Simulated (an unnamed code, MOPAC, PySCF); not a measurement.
Complex: HF (SMILES F) (first 2 atoms) with CHF3 (SMILES FC(F)F); geometry from B3LYP-D3(BJ)/def2-TZVP.
(charge 0, multiplicity 1):
```xyz
7

F      0.250     0.233    -0.144
H     -0.025     0.914     0.423
F     -0.176     1.119     2.439
C      0.208    -0.056     3.004
F     -0.832    -0.539     3.687
F      1.202     0.207     3.855
H      0.526    -0.749     2.226
```

Interaction energies are E(AB) − E(A) − E(B) at the monomers' geometry in the complex; basis-set methods are counterpoise corrected. Rows marked so take none.

Correlated levels freeze the cores. CBS(a, b) extrapolates the correlation energy as X⁻³ and adds the Hartree–Fock energy of set b. Rows in 3-21G, 6-311+G**, 6-31G*, STO-3G carry no dispersion term and start afresh at each structure (6-31G* with six Cartesian d functions). MP2/6-31G* freezes PySCF's default core. The state that PM3, PM7 reach isn't checked; PM7 holds dispersion and hydrogen-bond terms.

Codes used: the unnamed code with Gaussian orbitals; MOPAC for PM3, PM7 (differences of heats of formation); PySCF for 3-21G rows, 6-311+G** rows, 6-31G* rows, STO-3G rows, the dispersion terms. Values without a source in brackets are computed.

Other levels give for the interaction energy: PBE/def2-TZVPPD -10.4; B3LYP/def2-TZVPPD -9.5; B3LYP-D3(BJ)/def2-TZVPPD -12.7; wB97M-V/def2-TZVPPD -12.9; MP2/CBS(aug-cc-pVTZ, aug-cc-pVQZ) + ΔCCSD(T)/aug-cc-pVDZ -12.9 kJ/mol.

What do these common cheap choices give for the same quantity: PM3, PM7, HF/STO-3G (no counterpoise), HF/3-21G (no counterpoise), HF/6-31G* (no counterpoise), BP86/6-31G* (no counterpoise), B3LYP/6-311+G** (no counterpoise), MP2/6-31G*?

PM3 -8.8; PM7 12.9; HF/STO-3G (no counterpoise) -7.4; HF/3-21G (no counterpoise) -30.8; HF/6-31G* (no counterpoise) -18.0; BP86/6-31G* (no counterpoise) -21.3; B3LYP/6-311+G** (no counterpoise) -12.1; MP2/6-31G* -9.1 kJ/mol. They span -30.8 to 12.9 kJ/mol.
